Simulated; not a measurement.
A set of 12 reactions (ligand exchange), with CCSD(T)/CBS values in kJ/mol:

| reaction | ΔE |
| --- | --- |
| `[SiH3]O[SiH2]S` + `C=N` → `C=N[SiH2]S` + `O[SiH3]` | 78.5 |
| `[CH3][Al]([Cl])[Cl]` + HI → `[CH3][Al]([Cl])[I]` + HCl | 7.1 |
| `CB(C)Cl` + NH₃ → `CB(N)Cl` + CH₄ | -124.7 |
| `B[SiH2]N` + HBr → `B[SiH2]Br` + NH₃ | -55.1 |
| `CN([SiH3])[AsH2]` + CH₃SH → `CS[AsH2]` + `CN[SiH3]` | -46.0 |
| `[CH3][AlH][SiH2]Cl` + `N[SiH3]` → `[SiH3][NH][AlH][SiH2]Cl` + CH₄ | -117.6 |
| `C[Si](F)(Cl)[O][AlH2]` + `OCS` → `[AlH2][O]CS` + `C[Si](O)(F)Cl` | 1.5 |
| `[SiH3]C#CC=S` + `BN` → `BN[SiH3]` + `C#CC=S` | 1.3 |
| `BB(C)F` + `[OH][AlH][CH2]S` → `B[O][AlH][CH2]S` + `CBF` | -166.3 |
| `[AsH2][InH2]` + CH₃SH → `C[S][InH2]` + `[AsH3]` | -19.4 |
| `CO[Si]O` + `O[SiH3]` → `O[Si]O[SiH3]` + CH₃OH | -11.4 |
| `C[SiH2]N[SiH3]` + `N=C([SiH3])S` → `N=C([SiH3])S[SiH3]` + `C[SiH2]N` | 7.2 |

Computed with an electronic-structure code on PBE0-D4/def2-TZVP structures; ΔE is electronic, products minus reactants. CCSD(T)/CBS adds triple-zeta CCSD(T) − MP2 to the extrapolated MP2 energy (def2 sets, frozen cores). This one scheme is used for every species. DFT in def2-TZVPP. B3LYP here is the variant with VWN-RPA as its local correlation; programs differ in this. def2 core potentials past Kr. For As, Br, I, In outer-core shells are correlated without core-valence functions, which leaves a few kJ/mol of doubt a bond. Scalar relativity is left out up to krypton. One conformer a species, not always the lowest. Close contacts that the SMILES don't draw, and that count in the energies: S···Al 2.54 Å in `[AlH2][O]CS`.

(1) Give the mean, mean absolute and largest difference (level minus CCSD(T)/CBS, kJ/mol) for: PBE-D4, r2SCAN-D4, ωB97X-V, B2PLYP, PBE, r2SCAN, PBE0, B3LYP, HF/def2-TZVPP, MP2/def2-TZVPP, CCSD/def2-TZVPP, HF/def2-QZVPP, MP2/CBS(def2), CCSD/CBS(def2). (Estimate.)

The largest T1 diagnostic in the set is 0.016, for `C#CC=S` (customary mark 0.02).

CCSD(T)/CBS is a level of theory with its own doubt, and the functionals carry their triple-zeta basis error, so these figures describe this set and don't rank the functionals.

Results:

(1) The calculation gave: 
| level | mean | mean absolute | largest |
| --- | --- | --- | --- |
| PBE-D4 | -1.3 | 6.3 | -16.7 |
| r2SCAN-D4 | -1.2 | 4.3 | -13.7 |
| ωB97X-V | 1.0 | 1.9 | 6.2 |
| B2PLYP | 0.5 | 3.4 | 6.3 |
| PBE | -0.5 | 7.5 | -14.9 |
| r2SCAN | -1.1 | 4.5 | -13.7 |
| PBE0 | -0.3 | 5.7 | 11.3 |
| B3LYP | 1.2 | 5.3 | -10.0 |
| HF/def2-TZVPP | 2.0 | 8.2 | 21.5 |
| MP2/def2-TZVPP | -0.8 | 2.7 | -6.5 |
| CCSD/def2-TZVPP | 2.0 | 2.9 | 6.0 |
| HF/def2-QZVPP | 2.3 | 8.7 | 23.5 |
| MP2/CBS(def2) | -1.9 | 2.4 | -5.3 |
| CCSD/CBS(def2) | 0.9 | 1.7 | 5.6 |

Wall times of runs on species here (2 to 13 atoms): PBE-D4/def2-TZVPP single point (44 runs), 0.25 to 7 s each; r2SCAN-D4/def2-TZVPP single point (44 runs), 0.6 to 12 s each; wB97X-V/def2-TZVPP single point (44 runs), 0.6 to 22 s each; MP2/def2-QZVPP single point (30 runs), 4.3 to 59 s each; PBE0-D4/def2-TZVP relaxation (44 runs), 0.65 s to 7.7 min each; PBE0-D4/def2-TZVP vibrational analysis (40 runs), 1.5 s to 5.8 min each. They ran on 2 to 4 threads of various AMD EPYC, Arm Neoverse and Intel Xeon processors (where recorded). Some hosts were shared, and the program was a development build.
